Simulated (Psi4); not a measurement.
N2O, triplet (typed; the unrestricted solution is spin-contaminated), at a GFN2-xTB geometry (a higher spin typed on purpose: for a closed-shell molecule this is an excited state); MP2/6-311G** (Psi4).

Here is a job for Psi4.
```
memory 2 GB

molecule {
0 3
  N    -1.11207951    0.18770142   -0.08796653
  N    -0.06669695   -0.37241031    0.09662560
  O     1.03142941    0.16162027   -0.00757669
}

set basis 6-311g**
set reference uhf

energy('mp2')
print_variables()
```

It wrote (shortened):

```
    SCF Algorithm Type (re)set to DF.

   => Loading Basis Set <=

    Name: 6-311G**
    Role: ORBITAL
    Keyword: BASIS

         ---------------------------------------------------------
                                   SCF
               by Justin Turney, Rob Parrish, Andy Simmonett
                          and Daniel G. A. Smith
                              UHF Reference
         ---------------------------------------------------------

  ==> Geometry <==

    Molecular point group: cs
    Full point group: Cs

    Geometry (in Angstrom), charge = 0, multiplicity = 3:

       Center              X                  Y                   Z               Mass
    ------------   -----------------  -----------------  -----------------  -----------------
         N            0.204023608600     1.112487755101     0.000000000000    14.003074004430
         N           -0.384704150128     0.066531863394     0.000000000000    14.003074004430
         O            0.158180462625    -1.032196755228     0.000000000000    15.994914619570

  Running in cs symmetry.

  Rotational constants: A =      5.51962  B =      0.48954  C =      0.44966 [cm^-1]
  Rotational constants: A = 165473.98368  B =  14676.12921  C =  13480.52203 [MHz]
  Nuclear repulsion =   59.598074531370308

  Charge       = 0
  Multiplicity = 3
  Electrons    = 22
  Nalpha       = 12
  Nbeta        = 10

  ==> Algorithm <==

  SCF Algorithm Type is DF.
  DIIS enabled.
  MOM disabled.
  Fractional occupation disabled.
  Guess Type is SAD.
  Energy threshold   = 1.00e-08
  Density threshold  = 1.00e-08
  Integral threshold = 1.00e-12

  ==> Primary Basis <==

  Basis Set: 6-311G**
    Blend: 6-311G**
    Number of shells: 24
    Number of basis functions: 54
    Number of Cartesian functions: 57
    Spherical Harmonics?: true
    Max angular momentum: 2

   => Loading Basis Set <=

    Name: (6-311G** AUX)
    Role: JKFIT
    Keyword: DF_BASIS_SCF

  ==> Integral Setup <==

  SCF_SUBTYPE=INCORE selected. In-core MEM_DF algorithm will be used.
  Using in-core AOs.

  ==> MemDFJK: Density-Fitted J/K Matrices <==

    J tasked:                   Yes
    K tasked:                   Yes
    wK tasked:                   No
    Algorithm:                 Core
    Schwarz Cutoff:           1E-12
    Mask sparsity (%):       0.2058
    Fitting Condition:        1E-10

   => Auxiliary Basis Set <=

  Basis Set: (6-311G** AUX)
    Blend: CC-PVTZ-JKFIT
    Number of shells: 75
    Number of basis functions: 237
    Number of Cartesian functions: 288
    Spherical Harmonics?: true
    Max angular momentum: 4

  Minimum eigenvalue in the overlap matrix is 5.7453863923E-03.
  Reciprocal condition number of the overlap matrix is 1.4215305570E-03.
    Using symmetric orthogonalization.

  ==> Pre-Iterations <==

  SCF Guess: Superposition of Atomic Densities via on-the-fly atomic UHF (no occupation information).

   -------------------------
    Irrep   Nso     Nmo
   -------------------------
     A'        39      39
     A"        15      15
   -------------------------
    Total      54      54
   -------------------------

  ==> Iterations <==

                           Total Energy        Delta E     RMS |[F,P]|

   @DF-UHF iter SAD:  -182.84684276372968   -1.82847e+02   0.00000e+00
   @DF-UHF iter   1:  -183.55693132167627   -7.10089e-01   9.40700e-03 DIIS/ADIIS
   @DF-UHF iter   2:  -183.61743756565096   -6.05062e-02   6.58092e-03 DIIS/ADIIS
   @DF-UHF iter   3:  -183.64701027701781   -2.95727e-02   1.75777e-03 DIIS/ADIIS
   @DF-UHF iter   4:  -183.65598130788118   -8.97103e-03   9.87488e-04 DIIS/ADIIS
   @DF-UHF iter   5:  -183.65983517539556   -3.85387e-03   6.10428e-04 DIIS/ADIIS
   @DF-UHF iter   6:  -183.66173890325769   -1.90373e-03   3.29457e-04 DIIS/ADIIS
   @DF-UHF iter   7:  -183.66217999261596   -4.41089e-04   1.94012e-04 DIIS/ADIIS
   @DF-UHF iter   8:  -183.66237857402405   -1.98581e-04   1.54826e-04 DIIS/ADIIS
   @DF-UHF iter   9:  -183.66252953209857   -1.50958e-04   1.50110e-04 DIIS/ADIIS
   @DF-UHF iter  10:  -183.66270015197813   -1.70620e-04   1.49226e-04 DIIS/ADIIS
   @DF-UHF iter  11:  -183.66288046710656   -1.80315e-04   1.48712e-04 DIIS/ADIIS
   @DF-UHF iter  12:  -183.66346596686256   -5.85500e-04   1.40413e-04 DIIS/ADIIS
   @DF-UHF iter  13:  -183.66347010847639   -4.14161e-06   3.27571e-04 DIIS/ADIIS
   @DF-UHF iter  14:  -183.66233616659207    1.13394e-03   1.56817e-04 DIIS/ADIIS
   @DF-UHF iter  15:  -183.66384945411960   -1.51329e-03   1.36968e-04 DIIS/ADIIS
   @DF-UHF iter  16:  -183.66445556049649   -6.06106e-04   1.65951e-05 DIIS
   @DF-UHF iter  17:  -183.66444790853782    7.65196e-06   2.40209e-05 DIIS
   @DF-UHF iter  18:  -183.66445536159924   -7.45306e-06   8.43708e-06 DIIS
   @DF-UHF iter  19:  -183.66445484450435    5.17095e-07   9.27259e-06 DIIS
   @DF-UHF iter  20:  -183.66445630345069   -1.45895e-06   1.93794e-06 DIIS
   @DF-UHF iter  21:  -183.66445637108038   -6.76297e-08   2.18789e-07 DIIS
   @DF-UHF iter  22:  -183.66445637197637   -8.95994e-10   7.48050e-08 DIIS
   @DF-UHF iter  23:  -183.66445637180479    1.71582e-10   1.22571e-07 DIIS
   @DF-UHF iter  24:  -183.66445637200596   -2.01169e-10   2.14603e-08 DIIS
   @DF-UHF iter  25:  -183.66445637201113   -5.17275e-12   1.52855e-08 DIIS
   @DF-UHF iter  26:  -183.66445637201500   -3.86535e-12   1.35995e-09 DIIS
  Energy and wave function converged.

  ==> Post-Iterations <==

   @Spin Contamination Metric:   1.744175810E-01
   @S^2 Expected:                2.000000000E+00
   @S^2 Observed:                2.174417581E+00
   @S   Expected:                1.000000000E+00
   @S   Observed:                1.000000000E+00

    Orbital Energies [Eh]
    ---------------------

    Alpha Occupied:

[...]
    Alpha Virtual:

[...]
    Beta Occupied:

[...]
       2App   -0.468498

    Beta Virtual:

[...]
    Final Occupation by Irrep:
             Ap   App
    DOCC [     8,    2 ]
    SOCC [     2,    0 ]
    NA   [    10,    2 ]
    NB   [     8,    2 ]

  @DF-UHF Final Energy:  -183.66445637201500

   => Energetics <=

    Nuclear Repulsion Energy =             59.5980745313703082
    One-Electron Energy =                -368.4279007394716245
    Two-Electron Energy =                 125.1653698360863416
    Total Energy =                       -183.6644563720149961

  UHF NO Occupations:
  HONO-2 :    2App 1.9203938
  HONO-1 :    9 Ap 1.0000000
  HONO-0 :   10 Ap 1.0000000
  LUNO+0 :    3App 0.0796062
  LUNO+1 :   11 Ap 0.0045146
  LUNO+2 :   12 Ap 0.0028991
  LUNO+3 :   13 Ap 0.0016920

Computation Completed

Properties will be evaluated at   0.000000,   0.000000,   0.000000 [a0]

Properties computed using the SCF density matrix

 Multipole Moments:

 ------------------------------------------------------------------------------------
     Multipole            Electronic (a.u.)      Nuclear  (a.u.)        Total (a.u.)
 ------------------------------------------------------------------------------------

 L = 1.  Multiply by 2.5417464519 to convert [e a0] to [Debye]
 Dipole X            :         -0.0290133            0.0012848           -0.0277284
 Dipole Y            :         -0.1801997           -0.0083842           -0.1885838
 Dipole Z            :          0.0000000            0.0000000            0.0000000
 Magnitude           :                                                    0.1906115

 ------------------------------------------------------------------------------------

  //>>>>>>>>>>>>>>>>>>>>>>>>>>>>>>>>>>>//
  //               DFMP2               //
  //<<<<<<<<<<<<<<<<<<<<<<<<<<<<<<<<<<<//

   => Loading Basis Set <=

    Name: (6-311G** AUX)
    Role: RIFIT
    Keyword: DF_BASIS_MP2

	 --------------------------------------------------------
	                          DF-MP2
	      2nd-Order Density-Fitted Moller-Plesset Theory

	        Rob Parrish, Justin Turney, Andy Simmonett,
	           Ed Hohenstein, and C. David Sherrill
	 --------------------------------------------------------

	 --------------------------------------------------------
	                 NBF =    54, NAUX =   243
	 --------------------------------------------------------
	   CLASS    FOCC     OCC    AOCC    AVIR     VIR    FVIR
	   ALPHA       0      12      12      42      42       0
	    BETA       0      10      10      44      44       0
	 --------------------------------------------------------

	-----------------------------------------------------------
	 ==================> DF-MP2 Energies <====================
	-----------------------------------------------------------
	 Reference Energy          =    -183.6644563720149961 [Eh]
	 Singles Energy            =      -0.0000000000000000 [Eh]
	 Same-Spin Energy          =      -0.1311143569937857 [Eh]
	 Opposite-Spin Energy      =      -0.3758131661408174 [Eh]
	 Correlation Energy        =      -0.5069275231346031 [Eh]
	 Total Energy              =    -184.1713838951496029 [Eh]
	-----------------------------------------------------------
	 ================> DF-SCS-MP2 Energies <==================
	-----------------------------------------------------------
	 SCS Same-Spin Scale       =       0.3333333333333333 [-]
	 SCS Opposite-Spin Scale   =       1.2000000000000000 [-]
	 SCS Same-Spin Energy      =      -0.0437047856645952 [Eh]
	 SCS Opposite-Spin Energy  =      -0.4509757993689809 [Eh]
	 SCS Correlation Energy    =      -0.4946805850335761 [Eh]
	 SCS Total Energy          =    -184.1591369570485597 [Eh]
	-----------------------------------------------------------

  Variable Map:
  ----------------------------------------------------------------------------
[...]
  Array Variable Map:
  ----------------------------------------------------------------------------
[...]
[...]
```
